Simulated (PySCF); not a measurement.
O$_{2}$S, charge +1, doublet, at a GFN2-xTB geometry (a state made from the parent by changing its charge; the spin is typed, not shown lowest).

PySCF was given this input:
```python
from pyscf import gto, scf, mp

mol = gto.Mole()
mol.atom = '''
    S     0.011647   -0.003457    0.315727
    O    -0.031562    1.262969   -0.301200
    O     0.008268   -1.256054   -0.330254
'''
mol.basis = '3-21g'
mol.charge = 1
mol.spin = 1
mol.verbose = 3
mol.cart = True
mol.build()

mf = scf.UHF(mol)
mf.kernel()

pt = mp.MP2(mf)
pt.kernel()
print('E(MP2) = %.10f' % pt.e_tot)
mf.analyze()
```

Q: Estimate the nuclear repulsion energy that MP2/3-21G (PySCF) returns for this input.

A: 109.5631 Eh

Q: What SCF-reference HOMO energy does MP2/3-21G give?

A: -21.90 eV

These values belong to the state on which the SCF converged, which isn't shown to be the lowest.
